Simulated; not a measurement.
Ionisation ladder of palladium, from Pd XXIII to Pd XLIV. Each ion is in the ground configuration listed by NIST, and IE = E(next ion) - E(this ion). Calculated with a radial shooting solver on a logarithmic mesh with Libxc functionals: Dirac Kohn-Sham, BLYP, spin-unpolarised, spherical densities, finite nucleus; open shells fill j = l - 1/2 first; Fermi nuclear charge, rms radius 4.5318 fm.

| species | configuration | IE, Delta-SCF (eV) | -e(HOMO) (eV) | HOMO | <r> HOMO (bohr) | IE, NIST (eV) | kind | error (eV) |
|---|---|---|---|---|---|---|---|---|
| Pd XXIII | [Ar] 3d6 | 1070.5 | 1036.6 | 3d5/2 | 0.327 | 1065 | theory | +5.5 |
| Pd XXIV | [Ar] 3d5 | 1139.4 | 1104.7 | 3d5/2 | 0.322 | 1145 | theory | -5.6 |
| Pd XXV | [Ar] 3d4 | 1217.3 | 1181.6 | 3d3/2 | 0.315 | 1218 | theory | -0.7 |
| Pd XXVI | [Ar] 3d3 | 1289.7 | 1253.3 | 3d3/2 | 0.310 | 1290 | theory | -0.3 |
| Pd XXVII | [Ar] 3d2 | 1363.6 | 1326.4 | 3d3/2 | 0.306 | 1366 | theory | -2.4 |
| Pd XXVIII | [Ar] 3d1 | 1438.9 | 1401.0 | 3d3/2 | 0.302 | 1438 | theory | +0.9 |
| Pd XXIX | [Ar] | 1647.6 | 1613.7 | 3p3/2 | 0.337 | 1644 | semi-emp. | +3.6 |
| Pd XXX | [Ne] 3s2 3p5 | 1715.9 | 1681.6 | 3p3/2 | 0.334 | 1706 | semi-emp. | +9.7 |
| Pd XXXI | [Ne] 3s2 3p4 | 1784.8 | 1750.2 | 3p3/2 | 0.332 | 1781 | semi-emp. | +3.5 |
| Pd XXXII | [Ne] 3s2 3p3 | 1854.2 | 1819.4 | 3p3/2 | 0.329 | 1869 | semi-emp. | -14.8 |
| Pd XXXIII | [Ne] 3s2 3p2 | 1964.8 | 1929.0 | 3p1/2 | 0.319 | 1962 | semi-emp. | +2.8 |
| Pd XXXIV | [Ne] 3s2 3p1 | 2036.6 | 2000.7 | 3p1/2 | 0.316 | 2016 | semi-emp. | +20.6 |
| Pd XXXV | [Ne] 3s2 | 2185.1 | 2151.4 | 3s1/2 | 0.329 | 2181 | semi-emp. | +4.1 |
| Pd XXXVI | [Ne] 3s1 | 2251.6 | 2218.5 | 3s1/2 | 0.327 | 2248.9 | semi-emp. | +2.7 |
| Pd XXXVII | [Ne] | 5287.3 | 5190.2 | 2p3/2 | 0.119 | 5284 | semi-emp. | +3.3 |
| Pd XXXVIII | [He] 2s2 2p5 | 5482.9 | 5384.7 | 2p3/2 | 0.118 | 5475 | semi-emp. | +7.9 |
| Pd XXXIX | [He] 2s2 2p4 | 5680.6 | 5581.4 | 2p3/2 | 0.117 | 5683 | semi-emp. | -2.4 |
| Pd XL | [He] 2s2 2p3 | 5880.1 | 5780.1 | 2p3/2 | 0.116 | 5880 | semi-emp. | +0.1 |
| Pd XLI | [He] 2s2 2p2 | 6266.7 | 6162.1 | 2p1/2 | 0.110 | 6242 | semi-emp. | +24.7 |
| Pd XLII | [He] 2s2 2p1 | 6476.3 | 6371.5 | 2p1/2 | 0.109 | 6469 | semi-emp. | +7.3 |
| Pd XLIII | [He] 2s2 | 6777.5 | 6692.0 | 2s1/2 | 0.129 | 6759 | semi-emp. | +18.5 |
| Pd XLIV | [He] 2s1 | 6941.3 | 6861.8 | 2s1/2 | 0.129 | 6943.1 | theory | -1.8 |

Reference values: NIST Atomic Spectra Database (exp. = measured, semi-emp. = semi-empirical, theory = theoretical value adopted there). Errors are taken from the NIST values before rounding. The ionisation energy per charge of the ion left behind rises most, in proportion, at Pd XXXVII ([Ne]), from 62.544 to 142.90 eV. Against the entries that are not theoretical the mean signed error is +0.2 % and the largest +1.0 %. Spin polarisation and multiplet splitting are left out, so open shells lie too high by an amount that depends on their filling.

Beside tabulated values, note that spin-unpolarised runs miss the spin-polarisation part of the exchange energy of open shells.

Cost: 23 timed runs behind this took 0.01 to 0.07 s of wall time each (median 0.05 s), on one thread (processor not recorded).
